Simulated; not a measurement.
Harmonic frequencies (cm⁻¹) at PBE0-D4/def2-TZVP from the program: 75, 238, 246, 274, 449, 456, 528, 558, 665, 674, 681, 704, 747, 796, 838, 946, 975, 992, 1006, 1079, 1100, 1238, 1356, 2185, 2191, 2197, 2214, 3014, 3680, 3855.

Each molecule was computed in one conformer, which needn't be the lowest.

Task: Which molecule is it?
A. `B[CH]1C[O][GeH2]1`
B. `C=N[SiH2][SiH2]O`
C. `OC1[SiH2]N[SiH2]1`
D. `N[SiH2]C1O[SiH2]1`

Result: C.

Wall-clock times of runs on species here: PBE0-D4/def2-TZVP vibrational analysis (4 runs), 3 to 10 min each. They ran on 4 threads of various AMD EPYC and Arm Neoverse processors (where recorded). Some shared hosts; development build.
